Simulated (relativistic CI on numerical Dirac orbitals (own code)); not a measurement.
**Electric-dipole transitions in Bh XLVI**

These numbers are calculated, not measured: Dirac-Coulomb-Breit CI, KLI orbitals optimised for each configuration, QED by a radiative potential, unscaled Slater integrals (own radial code, finite nucleus).

CI space (outside the closed core [Kr]): 4d¹⁰4f¹⁴5s², 4d¹⁰4f¹⁴5s5p, 4d¹⁰4f¹⁴5s5d, 4d¹⁰4f¹⁴5s5f, 4d¹⁰4f¹⁴5s5g, 4d¹⁰4f¹⁴5p5d, 4d¹⁰4f¹³5s²5p, 4d¹⁰4f¹⁴5s6s, 4d¹⁰4f¹³5s²5d, 4d¹⁰4f¹⁴5p5g, 4d¹⁰4f¹⁴5d5f, 4d¹⁰4f¹⁴5s6p, 4d¹⁰4f¹³5s²5f, 4d¹⁰4f¹⁴5s6d, 4d⁹4f¹⁴5s²5p, 4d¹⁰4f¹³5s²6s, 4d¹⁰4f¹⁴5s6f, 4d¹⁰4f¹⁴5p², 4d¹⁰4f¹³5p³, 4d¹⁰4f¹⁴5d², 4d¹⁰4f¹³5p5d², 4d¹⁰4f¹⁴5f², 4d¹⁰4f¹³5p5f², 4d¹⁰4f¹⁴5p5f, 4d¹⁰4f¹³5p²5f, 4d¹⁰4f¹⁴5g², 4d¹⁰4f¹³5p5g², 4d¹⁰4f¹⁴5d5g, 4d¹⁰4f¹³5p5d5g. Double excitations out of closed p, d and f shells are left out; levels of such configurations are missing from the list, as are those of other unlisted configurations, and high levels can miss mixing partners. These lack a partner that the ground configuration has and come out too high: 4d¹⁰4f¹³5s²5d, 4d⁹4f¹⁴5s²5p, 4d¹⁰4f¹³5s²6s, 4d¹⁰4f¹³5s²5f.

| λ vac (nm) | Lower | Upper | A (s⁻¹) | gf | Branching (%) |
| --- | --- | --- | --- | --- | --- |
| 2.5479 | 4d¹⁰4f¹³5s²5p ³G4 [10] | 4d⁹4f¹⁴5s²5p ³F°3 [84] | 4.60e+12 | 3.13e+00 | 89.9 |
| 3.3772 | 4d¹⁰4f¹³5s²5p ³G4 [10] | 4d¹⁰4f¹³5s²5d ³G°4 [47] | 2.17e+12 | 3.34e+00 | 56.8 |
| 3.3852 | 4d¹⁰4f¹³5s²5p ³D3 [9] | 4d¹⁰4f¹³5s²5d ³F°3 [46] | 2.73e+12 | 3.29e+00 | 76.0 |
| 3.4025 | 4d¹⁰4f¹³5s²5p ³G3 [11] | 4d¹⁰4f¹³5s²5d ³H°4 [53] | 3.71e+12 | 5.80e+00 | 97.9 |
| 3.4058 | 4d¹⁰4f¹³5s²5p ³G4 [10] | 4d¹⁰4f¹³5s²5d ³H°5 [43] | 3.72e+12 | 7.12e+00 | 98.0 |
| 3.4347 | 4d¹⁰4f¹⁴5p² ¹D2 [8] | 4d¹⁰4f¹⁴5p5d ³F°3 [38] | 2.78e+12 | 3.44e+00 | 46.7 |
| 3.4453 | 4d¹⁰4f¹⁴5p² ³P0 [4] | 4d¹⁰4f¹⁴5p5d ³D°1 [18] | 4.66e+12 | 2.49e+00 | 96.6 |
| 3.4508 | 4d¹⁰4f¹⁴5s5p ³P°1 [3] | 4d¹⁰4f¹⁴5s5d ³D2 [14] | 3.39e+12 | 3.03e+00 | 98.6 |
| 3.4837 | 4d¹⁰4f¹⁴5p5d ³F°3 [20] | 4d¹⁰4f¹⁴5d² ¹G4 [89] | 3.09e+12 | 5.05e+00 | 83.8 |
| 3.9841 | 4d¹⁰4f¹⁴5s5p ³P°2 [5] | 4d¹⁰4f¹⁴5p² ³P2 [21] | 2.11e+12 | 2.51e+00 | 47.8 |
| 4.0256 | 4d¹⁰4f¹⁴5s² ¹S0 [1] | 4d¹⁰4f¹⁴5s5p ¹P°1 [6] | 3.03e+12 | 2.20e+00 | 100.0 |
| 4.0476 | 4d¹⁰4f¹⁴5s5d ³D2 [14] | 4d¹⁰4f¹⁴5p5d ³F°3 [38] | 2.45e+12 | 4.22e+00 | 41.3 |
| 4.1429 | 4d¹⁰4f¹⁴5s5d ³D3 [15] | 4d¹⁰4f¹⁴5p5d ³F°4 [42] | 2.24e+12 | 5.19e+00 | 99.9 |
| 4.1608 | 4d¹⁰4f¹⁴5s5p ¹P°1 [6] | 4d¹⁰4f¹⁴5p² ³P2 [21] | 2.31e+12 | 3.00e+00 | 52.2 |
| 6.2121 | 4d¹⁰4f¹⁴5p5d ³D°3 [51] | 4d¹⁰4f¹⁴5p5f ¹G4 [107] | 2.06e+12 | 1.07e+01 | 54.6 |
| 6.2132 | 4d¹⁰4f¹⁴5s5d ³D3 [15] | 4d¹⁰4f¹⁴5s5f ³F°4 [33] | 9.06e+11 | 4.72e+00 | 99.8 |
| 6.2678 | 4d¹⁰4f¹⁴5p² ³P2 [21] | 4d¹⁰4f¹⁴5p5d ³D°3 [51] | 1.50e+12 | 6.20e+00 | 40.7 |
| 6.3247 | 4d¹⁰4f¹³5s²5p ³G5 [23] | 4d¹⁰4f¹³5s²5d ³H°6 [57] | 8.66e+11 | 6.75e+00 | 100.0 |
| 6.3772 | 4d¹⁰4f¹⁴5s5p ³P°2 [5] | 4d¹⁰4f¹⁴5s5d ³D3 [15] | 8.28e+11 | 3.54e+00 | 100.0 |
| 6.4729 | 4d¹⁰4f¹⁴5p² ¹D2 [8] | 4d¹⁰4f¹⁴5p5d ³F°3 [20] | 6.27e+11 | 2.76e+00 | 89.7 |

Terms are leading LS components. Brackets give the number of a level in order of energy, since labels repeat. The list gives strong lines, with weight on those to low levels, without lines whose two gauges differ by over a factor of 2.5, among the lowest 400 of 4545 levels, so that lines to higher ones, which can be the strongest, are missing. Levels whose partners in the same complex of configurations lie outside the list can be far off, and so can their lines. Rates are taken at the computed energies, electric ones in the length gauge.

At this charge energies of transitions that change n are usually good to better than 1 %, and those within a shell (Δn = 0) to a few per cent.

LS names give the leading component of a level, which can be under half, so a name can repeat, a term be missing and a line seem to break the LS rules.

Time and hardware: the calculation behind this took 6.5 s (wall time) on one thread of Arm Neoverse V2. The host was shared, so the time is rough.
